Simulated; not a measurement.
Charge is removed step by step from the 3d down level of neutral copper, starting from [Ar] 3d(up 5, down 5) 4s1. Code: a radial shooting solver on a logarithmic mesh with Libxc functionals. Model: non-relativistic Kohn-Sham, TPSS, spin-polarised, spherical densities, point nucleus; open shells are filled with parallel spins first; meta-GGA in the generalised Kohn-Sham scheme. At the starting occupation the eigenvalue is -4.950 eV. Estimate the energy to remove one whole electron from this level, the eigenvalue at the end, and how far E(n) bends from a straight line.

Answer. Delta-SCF 11.269 eV; final eigenvalue -18.307 eV; the deviation from the straight line is -1.675 eV at 0.5 electron removed, the largest on the grid computed. Slater's transition state (half an electron removed) gives 11.091 eV. Integrating minus the eigenvalue over the occupation (Janak's theorem) gives 11.269 eV. The mean slope of the eigenvalue, de/dn, is 13.4 eV per electron.

Cost: 11 timed runs behind this needed 0.22 to 0.25 s of wall time each (median 0.24 s), on one thread (processor not recorded).
